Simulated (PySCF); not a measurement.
¹⁵N chemical shifts

How the numbers were obtained: σ from GIAO-PBE0/pcSseg-1, GFN2-xTB geometry, in PySCF 2.14 (a single conformation, one averaged value for each set of equivalent atoms, no solvent, relativity neglected).

Shieldings were converted by a linear fit to measured shifts: ¹⁵N (scatter 6.3 ppm rms vs CH3NO2, solution or neat liquid). A few per cent of atoms miss by over 2 rms, more outside the fitted compound classes.

Question: Give the ¹⁵N shifts of `CCC(C)(C)C1=NC1`, `C[C@@H](C#N)[C@@H]1CCSSC1`, `Cc1c([SiH3])ccc2cnnn12`, `C=C1[C@@H](C)[C@H](C)[C@@H]1N`, `NC[C@H]1[C@@H]2CC[C@H]1C2`, `N#C[SiH3]`.

Answer: 
```tsv
compound	environment	δ (ppm)
CCC(C)(C)C1=NC1	imine nitrogen	-115.1
C[C@@H](C#N)[C@@H]1CCSSC1	nitrile nitrogen	-115.7
[CH3:1][c:2]1[c:3]([SiH3:4])[cH:5][cH:6][c:7]2[cH:8][n:9][n:10][n:11]12	N9: pyridine-type nitrogen of an azole	-31.6
[CH3:1][c:2]1[c:3]([SiH3:4])[cH:5][cH:6][c:7]2[cH:8][n:9][n:10][n:11]12	N10: pyridine-type nitrogen of an azole	-59.2
[CH3:1][c:2]1[c:3]([SiH3:4])[cH:5][cH:6][c:7]2[cH:8][n:9][n:10][n:11]12	N11: pyrrole-type ring nitrogen	-128.8
C=C1[C@@H](C)[C@H](C)[C@@H]1N	amine nitrogen	-361.0
NC[C@H]1[C@@H]2CC[C@H]1C2	amine nitrogen	-358.7
N#C[SiH3]	nitrile nitrogen	-54.0
```

Question: Match the shifts -56.8, -118.1, -331.4, -354.4 ppm to `C[C@H](C#N)C(C)(C)C`, `N#C[SiH2]/C=C/Cl`, `C=C[C@@H]1NC[C@@H]1CC`, `C1CC2CCCN2C1`.

Answer: -56.8: N#C[SiH2]/C=C/Cl (nitrile nitrogen); -118.1: C[C@H](C#N)C(C)(C)C (nitrile nitrogen); -331.4: C1CC2CCCN2C1 (amine nitrogen); -354.4: C=C[C@@H]1NC[C@@H]1CC (amine nitrogen).

Cost: 10 timed runs behind this (PBE0/pcSseg-1 NMR shielding; inputs of 6 to 21 atoms) took 3.4 s to 3.1 min of wall time each (median 43 s), on one thread of various Arm Neoverse and Intel Xeon processors (where recorded). Some hosts were shared, so the times are rough.
